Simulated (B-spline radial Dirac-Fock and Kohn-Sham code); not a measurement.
# Scattering functions of Rn⁵⁵⁺

System: Rn⁵⁵⁺ in the configuration [Ar] 3d10 4s2 4p1.

Input of the calculation (task.json; shells as n, l, electrons):

```json
{"items": [{
  "Z": 86,
  "q": 55,
  "cfg": [[1, 0, 2], [2, 0, 2], [2, 1, 6], [3, 0, 2], [3, 1, 6], [3, 2, 10], [4, 0, 2], [4, 1, 1]],
  "A": 222,
  "rrms": 5.6915,
  "do": ["scatter"],
  "s": [0.0, 0.05, 0.1, 0.15, 0.2, 0.25, 0.3, 0.35, 0.4, 0.45, 0.5, 0.6, 0.7, 0.8, 0.9, 1.0, 1.1, 1.2, 1.4, 1.6, 1.8, 2.0, 2.5, 3.0, 3.5, 4.0, 5.0, 6.0],
  "pz": [0, 0.1, 0.2, 0.3, 0.4, 0.5, 0.6, 0.8, 1.0, 1.2, 1.4, 1.6, 1.8, 2.0, 2.5, 3.0, 4.0, 5.0, 7.0, 10.0, 15.0, 20.0, 30.0, 40.0, 60.0, 100.0],
  "hv_scatter": [2000, 5000, 10000, 20000, 30000, 50000, 100000, 500000]
}]}
```

Command: `python xray_run.py task.json out`

Method: configuration-average Dirac-Fock orbitals. Computed with a radial atomic solver. f₀ is the Fourier transform of the spherical electron density, S the Waller-Hartree incoherent function, and s = sin θ/λ.

```
s (Å⁻¹)      f₀       S
      0  31.000   0.000
   0.05  30.984   0.018
    0.1  30.936   0.071
   0.15  30.857   0.158
    0.2  30.746   0.279
   0.25  30.605   0.432
    0.3  30.434   0.615
   0.35  30.235   0.826
    0.4  30.008   1.062
   0.45  29.755   1.321
    0.5  29.477   1.601
    0.6  28.851   2.211
    0.7  28.145   2.869
    0.8  27.372   3.557
    0.9  26.545   4.258
      1  25.678   4.960
    1.1  24.783   5.654
    1.2  23.874   6.334
    1.4  22.050   7.647
    1.6  20.271   8.896
    1.8  18.582  10.088
      2  17.004  11.228
    2.5  13.586  13.823
      3  10.884  16.045
    3.5   8.824  17.956
      4   7.332  19.619
      5   5.606  22.289
      6   4.739  24.228
```

f₀ starts at the number of electrons, 31, and has fallen to half at s ≈ 2.22 Å⁻¹. The sum of ⟨r²⟩ over the electrons is 0.8679 bohr².
